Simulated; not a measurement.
The numbers below are computed, except where a source is named.
Q: Species: the protactinium ion Pa14+. Configuration: [Xe] 4f14 5d9. Code: a radial shooting solver on a logarithmic mesh with Libxc functionals. Model: Dirac Kohn-Sham, BLYP, spin-unpolarised, spherical densities, finite nucleus; open shells fill j = l - 1/2 first; Fermi nuclear charge, rms radius 5.6995 fm.

Spin-orbit splittings of the eigenvalues, e(l+1/2) - e(l-1/2), with zeta = 2 splitting/(2l+1) and mean radii in bohr:

shell  occ.  splitting (eV)  zeta (eV)  <r> j=l-1/2  <r> j=l+1/2
2p        6            3626       2417      0.04660      0.05669
3p        6           833.2      555.4       0.1406       0.1588
3d       10           170.1      68.04       0.1370       0.1424
4p        6           216.5      144.3       0.3239       0.3601
4d       10           40.01      16.00       0.3572       0.3681
4f       14               ?          ?       0.3581       0.3634
5p        6           52.66      35.11       0.7002       0.7717
5d        9           8.391      3.357       0.8460       0.8679

Estimate the 4f splitting.

A: 10.36 eV (zeta = 2.959 eV).

The calculation behind this took 0.17 s on one thread (processor not recorded).
